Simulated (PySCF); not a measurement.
**NMR parameters of Pd(AsH3)3(CO)**

Pd(AsH3)3(CO), CH9As3OPd, point group C1.

Geometry:
| atom | x (Å) | y (Å) | z (Å) |
| --- | --- | --- | --- |
| Pd1 | -0.407 | -0.587 | -0.220 |
| As2 | -0.212 | -0.303 | 2.247 |
| H3 | 0.578 | -1.276 | 3.108 |
| H4 | -1.444 | -0.341 | 3.137 |
| H5 | 0.369 | 0.931 | 2.927 |
| As6 | 1.963 | -0.568 | -0.978 |
| H7 | 2.916 | -1.708 | -0.653 |
| H8 | 2.970 | 0.514 | -0.609 |
| H9 | 2.320 | -0.540 | -2.456 |
| As10 | -1.185 | 1.667 | -0.928 |
| H11 | -2.596 | 2.144 | -0.622 |
| H12 | -1.248 | 2.069 | -2.394 |
| H13 | -0.538 | 2.975 | -0.491 |
| C14 | -1.452 | -2.081 | -0.826 |
| O15 | -2.067 | -2.971 | -1.199 |

GIAO calculations in PySCF on the PBE0-D3(BJ)/def2-SVP structure: isolated species, scalar relativity only through the core potential, equivalent atoms averaged; basis pcSseg-1 (def2-TZVP on Pd).

Task: Give the isotropic shieldings (ppm) with B3LYP, PBE0.

Result: 
```
                        atoms                          environment  B3LYP   PBE0
                 As2/As6/As10            arsenic bonded to Pd, 3 H   1736   1783
                          O15                   oxygen bonded to C  -79.0  -78.8
                          C14               carbon bonded to O, Pd  -23.7  -20.0
H3/H4/H5/H7/H8/H9/H11/H12/H13  hydrogen on an arsenic bonded to Pd  28.08  27.92
           HOMO–LUMO gap (eV)                                    –   5.30   5.74
```

Task: And the chemical shifts, against references computed in the same way?

Result: 
| atoms | nucleus, reference | B3LYP | PBE0 |
| --- | --- | --- | --- |
| As2/As6/As10 | 75As, AsH3 | 128 | 127 |
| O15 | 17O, H2O | 413.0 | 413.4 |
| C14 | 13C, TMS | 202.9 | 204.4 |
| H3/H4/H5/H7/H8/H9/H11/H12/H13 | 1H, TMS | 3.30 | 3.34 |

Task: Which part of the shielding of As2/As6/As10 depends on the functional?

Result: Diamagnetic: B3LYP 2875, PBE0 2876 ppm; paramagnetic: B3LYP -1139, PBE0 -1092 ppm. The diamagnetic part, set mainly by inner electrons, hardly moves; the paramagnetic part goes with low-lying magnetically allowed excitations and carries the spread.

Pd is described by an effective core potential, so it has no shielding of its own here; spin–orbit effects on the atoms bonded to it, which can be large, are absent, and the values of these neighbours are rough. Relativistic effects, spin–orbit coupling among them, are left out; they matter for As and for the light atoms bonded to it. Unscaled 17O shifts of doubly bonded oxygen tend to come out too high, by tens of ppm or more. Experimental scales use liquid or dissolved standards, which lie at an offset from isolated H2O (liquid H2O: subtract about 36 ppm).

Wall times with 15 atoms in the input: B3LYP/pcSseg-1 Pd:def2-TZVP NMR shielding, 63 s; PBE0/pcSseg-1 Pd:def2-TZVP NMR shielding, 1.9 min. They ran on one thread of Arm Neoverse V1. This isn't a like-for-like benchmark. The hosts were shared with other jobs.
